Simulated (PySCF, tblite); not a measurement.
Isomers of C7H9O (doublet state). Calculated harmonic vibrations of the isolated species, GFN2-xTB (tblite), most abundant isotopes, no scaling. Against measured fundamentals such values can be off by several per cent, at times by over 20. One conformer each. Open shells enter through the occupations alone, without spin polarisation, and single modes of such species can be off by tens of per cent.

Electronic energies: B3LYP/pcH-1 single points on the GFN2-xTB geometries (PySCF, gas phase).

| SMILES | electronic energy, lowest = 0 (kJ/mol) |
| --- | --- |
| C=CC1(C=C)C[CH]O1 | 237.6 |
| CC(=O)C1=CCC[CH]1 | 0.0 |
| COC[C]1C=CC=C1 | 95.9 |

**Question.** How do GFN2-xTB zero-point energies change the relative energies?

**Answer.** 
```tsv
SMILES	ZPE (kJ/mol)	of it from modes above 1550 cm⁻¹	electronic (kJ/mol)	with ZPE, lowest = 0 (kJ/mol)	lowest mode (cm⁻¹)	rings
CC(=O)C1=CCC[CH]1	360.0	172.9	0.0	0.0	31	1
COC[C]1C=CC=C1	357.5	162.4	95.9	93.5	52	1
C=CC1(C=C)C[CH]O1	354.5	185.4	237.6	232.2	56	1
```

The zero-point energies span 5.5 kJ/mol, from `C=CC1(C=C)C[CH]O1` to `CC(=O)C1=CCC[CH]1`. The order is unchanged.

**Question.** And how do the electronic energies of GFN2-xTB itself compare?

**Answer.** `CC(=O)C1=CCC[CH]1` 0.0; `COC[C]1C=CC=C1` 49.4; `C=CC1(C=C)C[CH]O1` 229.0 kJ/mol, lowest = 0. Against the energies above, taken from the same isomer `CC(=O)C1=CCC[CH]1`, the largest difference is 46.5 kJ/mol.

**Question.** What do entropy and thermal enthalpy add at 298.15 K and 1 bar (rigid rotor, harmonic oscillator, one conformer each)?

**Answer.** 
| SMILES | point group | symmetry number | S (J/(mol K)) | H − H(0) (kJ/mol) | ZPE + H − H(0) − TS (kJ/mol) |
| --- | --- | --- | --- | --- | --- |
| CC(=O)C1=CCC[CH]1 | Cs | 1 | 381.5 | 24.18 | 270.4 |
| COC[C]1C=CC=C1 | C1 | 1 | 377.0 | 23.94 | 269.1 |
| C=CC1(C=C)C[CH]O1 | C1 | 1 | 383.4 | 25.05 | 265.3 |

S holds R ln(2S + 1) for the spin.

Wall-clock times with 17 atoms in the input: PySCF (3 runs), 76 to 79 s each. They ran on one thread of Arm Neoverse V1 or Arm Neoverse V2. The times give a sense of scale. The hosts were shared with other jobs, which can slow a run.
